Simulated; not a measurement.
A set of 12 reactions (group exchange), with CCSD(T)/CBS values in kJ/mol:

```tsv
reaction	ΔE
`[OH][Ga]([OH])[SeH]` + `CC` → `C[CH2][Ga]([OH])[OH]` + H₂Se	109.7
`[CH3][GaH][CH2]Br` + `[CH3][GeH3]` → `[GeH3][CH2]CBr` + `[CH3][GaH2]`	44.7
`C#CBO` + `[CH3][AlH][SiH3]` → `[CH3][Al]([SiH3])[BH]O` + `C#C`	90.3
`C#C[SeH]` + `B[CH2][GeH2][NH2]` → `B[CH2][GeH2][SeH]` + `C#CN`	-39.8
`C[O][Sc]([Cl])[O][SiH3]` + CH₄ → `C[O][Sc]([CH3])[O][SiH3]` + HCl	247.4
`F[SiH]([SeH])O[SiH3]` + `CBOC` → `COB(C)[SeH]` + `F[SiH2]O[SiH3]`	-2.9
`NB(O)[TeH]` + `COC=S` → `COC(=S)[TeH]` + `NBO`	53.9
`[SiH3][SiH2][SiH2][SiH2][GeH2][SiH3]` + `[GeH3][GeH3]` → `[SiH3][GeH2][SiH2][GeH2][GeH3]` + `[SiH3][SiH2][SiH3]`	-13.5
`B/C(N)=[CH]/[SnH3]` + `C#CC` → `BC#CC` + `N/C=[CH]/[SnH3]`	-33.8
`[NH]=[W](=[NH])([F])[Cl]` + CH₄ → `[CH3][W](=[NH])(=[NH])[F]` + HCl	134.2
`F[SiH]([SeH])O[SiH3]` + `C=C` → `C=C[SiH](F)O[SiH3]` + H₂Se	56.5
`FC1(CCl)O[SiH2]1` + `CCCC` → `CCCCCCl` + `FC1O[SiH2]1`	9.6
```

Gas-phase electronic energies from the program, PBE0-D4/def2-TZVP geometries. CBS: MP2 limit from def2 TZ/QZ plus the TZ coupled-cluster correction, frozen cores. This one scheme is used for every species. Double bonds are as drawn, so ΔE can hold a change between cis and trans. Functionals use def2-TZVPP. B3LYP here is the variant with VWN-RPA as its local correlation; programs differ in this. def2 core potentials past Kr. For Br, Ga, Ge, Sc, Se, Sn, Te, W outer-core shells are correlated without core-valence functions, which leaves a few kJ/mol of doubt a bond. Scalar relativity is left out up to krypton. One conformer a species, not always the lowest. Close contacts that the SMILES don't draw, and that count in the energies: Br···Ga 2.83 Å in `[CH3][GaH][CH2]Br`.

**Question.** Give the mean, mean absolute and largest difference (level minus CCSD(T)/CBS, kJ/mol) for: PBE-D4, PBE0-D4, B3LYP-D4, ωB97X-V, ωB97M-V, B2PLYP, r2SCAN, HF/def2-TZVPP, MP2/def2-TZVPP, SCS-MP2/def2-TZVPP, CCSD(T)/def2-TZVPP, SCS-MP2/def2-QZVPP, HF/CBS(def2), CCSD/CBS(def2). (Best estimate.)

**Answer.** The calculation gave: 
```json
{"level": "PBE-D4", "mean": "-1.6", "mean absolute": "5.1", "largest": "-14.0"}
{"level": "PBE0-D4", "mean": "-0.5", "mean absolute": "5.0", "largest": "-17.4"}
{"level": "B3LYP-D4", "mean": "-0.1", "mean absolute": "6.2", "largest": "-13.0"}
{"level": "ωB97X-V", "mean": "-0.1", "mean absolute": "4.4", "largest": "-8.3"}
{"level": "ωB97M-V", "mean": "-0.1", "mean absolute": "3.6", "largest": "-7.2"}
{"level": "B2PLYP", "mean": "1.2", "mean absolute": "5.4", "largest": "10.7"}
{"level": "r2SCAN", "mean": "1.4", "mean absolute": "6.6", "largest": "-13.9"}
{"level": "HF/def2-TZVPP", "mean": "3.3", "mean absolute": "13.9", "largest": "28.5"}
{"level": "MP2/def2-TZVPP", "mean": "2.2", "mean absolute": "4.7", "largest": "11.4"}
{"level": "SCS-MP2/def2-TZVPP", "mean": "1.6", "mean absolute": "5.3", "largest": "9.3"}
{"level": "CCSD(T)/def2-TZVPP", "mean": "0.1", "mean absolute": "2.6", "largest": "-5.3"}
{"level": "SCS-MP2/def2-QZVPP", "mean": "1.6", "mean absolute": "4.2", "largest": "10.2"}
{"level": "HF/CBS(def2)", "mean": "3.2", "mean absolute": "13.6", "largest": "27.2"}
{"level": "CCSD/CBS(def2)", "mean": "-0.2", "mean absolute": "1.9", "largest": "6.6"}
```

The largest T1 diagnostic in the set is 0.020, for `[CH3][W](=[NH])(=[NH])[F]` (customary mark 0.02).

CCSD(T)/CBS is a level of theory with its own doubt, and the functionals carry their triple-zeta basis error, so these figures describe this set and don't rank the functionals.

Wall-clock times of runs on species here (2 to 20 atoms): PBE-D4/def2-TZVPP single point (44 runs), 0.25 to 19 s each on 2 to 4 threads, plus one NVIDIA H100 GPU for 7 of the runs; B3LYP-D4/def2-TZVPP single point (44 runs), 0.25 to 18 s each on 2 to 4 threads, plus one NVIDIA H100 GPU for 7 of the runs; CCSD(T)/def2-QZVPP single point (9 runs), 0.95 s to 4.8 min each on 2 threads, plus one NVIDIA H100 GPU for 3 of the runs; wB97M-V/def2-TZVPP single point (44 runs), 0.8 to 23 s each on 2 to 4 threads, plus one NVIDIA H100 GPU for 7 of the runs; PBE0-D4/def2-TZVP relaxation (44 runs), 0.65 s to 3.3 min each on 2 to 4 threads, plus one NVIDIA H100 GPU for 9 of the runs; PBE0-D4/def2-TZVP vibrational analysis (33 runs), 1.5 s to 4.4 min each on 2 to 4 threads, plus one NVIDIA H100 GPU for 4 of the runs. They ran on various AMD EPYC, Arm Neoverse and Intel Xeon processors (where recorded). Some hosts and some GPUs were shared, so the times are rough. The program was a development build.
